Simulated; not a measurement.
Program: an electronic-structure code. Geometries: PBE0-D4/def2-TZVP. ΔE: electronic, gas phase. CCSD(T)/CBS is the MP2 limit (def2-TZVPP, def2-QZVPP) plus CCSD(T) − MP2 in def2-TZVPP, frozen cores. Functionals use def2-TZVPP. For Se outer-core shells are correlated without core-valence functions, which leaves a few kJ/mol of doubt a bond. Scalar relativity is left out up to krypton. Each species was taken in one conformer, which may not be the lowest.

`CBSCF` + `OC=[Se]` → `CBOC=[Se]` + `FCS`  (ligand exchange at a B–S bond)

```tsv
level	ΔE (kcal/mol)
PBE-D4	-3.8
PBE0-D4	-4.7
ωB97M-V	-6.7
PBE	-3.4
r2SCAN	-4.9
CCSD/def2-TZVPP	-7.5
MP2/def2-QZVPP	-6.2
MP2/CBS(def2)	-6.1
```

(1) What does CCSD(T)/CBS give? (Best estimate.)

Largest T1 diagnostic among the species: 0.017.

## Answers

(1) The program gave: -6.8 kcal/mol. The listed levels differ from it by 3.0, 2.1, 0.1, 3.4, 1.9, -0.7, 0.6, 0.7 kcal/mol.

From PBE to PBE0 (25 % exact exchange), in def2-TZVPP and without D4, ΔE moves by −0.9 kcal/mol. In def2-TZVPP, CCSD(T) changes the Hartree–Fock value by +2.7 kcal/mol (the triples alone add +0.5 kcal/mol) and MP2 changes it by +3.4 kcal/mol.

CCSD(T)/CBS has its own doubt, a few kJ/mol and more with outer-core shells, so smaller differences from it don't rank the levels.

Wall-clock times of runs on species here (5 to 11 atoms): PBE-D4/def2-TZVPP single point (4 runs), 1.4 to 2.8 s each; CCSD(T)/def2-TZVPP single point (4 runs), 14 s to 2.6 min each. They ran on 2 to 4 threads of various Arm Neoverse and Intel Xeon processors. The hosts were shared, and the program was a development build.
